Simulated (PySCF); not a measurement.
## Spinor energies of Mt⁹⁶⁺ (meitnerium, charge +96)

Start: [Ne] 3s2 3p1; 3p3/2 filled at m_j = +3/2. Calculated with PySCF 2.14 in an uncontracted even-tempered set (17 s from 47 bohr⁻², ratio 2.4; 15 p from 62 bohr⁻², ratio 2.4; 4 d from 200 bohr⁻², ratio 2.6; 4 f from 300 bohr⁻², ratio 2.6): generalised Hartree-Fock with the X2C-1e Hamiltonian and a Gaussian nucleus; one run each with spin-orbit coupling (SO) screened by Boettger's factors, then bare. This is a chosen level, not necessarily the ground level.

```tsv
spinor shell	electrons	ε, screened SO (eV)	ε, bare SO (eV)	weight of nominal j (bare SO)	rms radius, bare SO (bohr)
1s1/2	2	-189295.4	-189286.7	1.000	0.0114
2s1/2	2	-46282.9	-46280.9	1.000	0.0462
2p1/2	2	-45332.9	-45547.9	1.000	0.0376
2p3/2	4	-35868.9	-35833.1	1.000	0.0495
3s1/2	2	-18501.9	-18501.5	1.000	0.114
3p3/2	1	-15582.5	-15572.2	1.000	0.125
```

```
   quantity   screened SO       bare SO
E (hartree)  -29403.66172  -29414.08427
        M_J           3/2           3/2
       ⟨J²⟩         3.750         3.750
       ⟨L²⟩         2.217         2.228
       ⟨S²⟩         0.967         0.978
```

Each row is a mean over spinors that exchange with the open shell spreads, by up to 45.875 eV (3s1/2).

Breit and QED terms are absent; they matter most for the inner s and p1/2 levels.

Densities and radii are taken from the X2C orbitals without a picture-change correction, which distorts them close to the nucleus.
